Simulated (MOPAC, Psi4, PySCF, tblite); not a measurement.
Approach curve of the dimer CH3F ··· Br- (SMILES CF and [Br-]) (charge -1). Monomers: optimised at B3LYP-D3(BJ) (def2-TZVP), held rigid. Orientation: lowest of the rigid-body minima from ten starts at GFN2-xTB. The monomers approach along the line of their centres of mass (distance R); nothing else relaxes.

Levels of theory: RHF/LANL2DZ = restricted Hartree-Fock/LANL2DZ, with its core potentials past Ne, no counterpoise correction (PySCF 2.14.0); AM1, restricted, heats of formation (MOPAC); GFN2-xTB (tblite); SAPT0/jun-cc-pVDZ, frozen core (Psi4).

Interaction energies in kcal/mol; the last columns give the difference from SAPT0:

| R / Å | RHF/LANL2DZ | AM1 | GFN2-xTB | SAPT0/jun-cc-pVDZ | RHF/LANL2DZ − SAPT0/jun-cc-pVDZ | AM1 − SAPT0/jun-cc-pVDZ | GFN2-xTB − SAPT0/jun-cc-pVDZ |
|---|---|---|---|---|---|---|---|
| 3.35 | 10.16 | 2.33 | 2.15 | 6.62 | 3.53 | -4.29 | -4.47 |
| 3.56 | -1.41 | -2.86 | -5.33 | -1.94 | 0.53 | -0.91 | -3.38 |
| 3.81 | -7.69 | -5.60 | -8.23 | -6.57 | -1.13 | 0.97 | -1.66 |
| 3.98 | -9.48 | -6.07 | -8.57 | -7.83 | -1.66 | 1.76 | -0.74 |
| 4.18 | -10.23 | -5.94 | -8.31 | -8.29 | -1.94 | 2.34 | -0.02 |
| 4.37 | -10.18 | -5.60 | -7.81 | -8.18 | -2.00 | 2.57 | 0.37 |
| 4.65 | -9.46 | -5.05 | -7.00 | -7.59 | -1.86 | 2.54 | 0.59 |
| 4.96 | -8.35 | -4.50 | -6.18 | -6.79 | -1.56 | 2.28 | 0.60 |
| 5.47 | -6.58 | -3.74 | -5.07 | -5.56 | -1.02 | 1.82 | 0.49 |
| 6.15 | -4.93 | -2.97 | -3.99 | -4.33 | -0.60 | 1.36 | 0.34 |
| 7.15 | -3.55 | -2.20 | -2.94 | -3.13 | -0.42 | 0.94 | 0.19 |
| 8.49 | -2.51 | -1.56 | -2.10 | -2.19 | -0.31 | 0.63 | 0.09 |

RHF/LANL2DZ is furthest from SAPT0/jun-cc-pVDZ at 3.35 (3.53 kcal/mol, above); its mean absolute difference over the points is 1.38 kcal/mol.

AM1 is furthest from SAPT0/jun-cc-pVDZ at 3.35 (-4.29 kcal/mol, below); its mean absolute difference over the points is 1.87 kcal/mol.

GFN2-xTB is furthest from SAPT0/jun-cc-pVDZ at 3.35 (-4.47 kcal/mol, below); its mean absolute difference over the points is 1.08 kcal/mol.
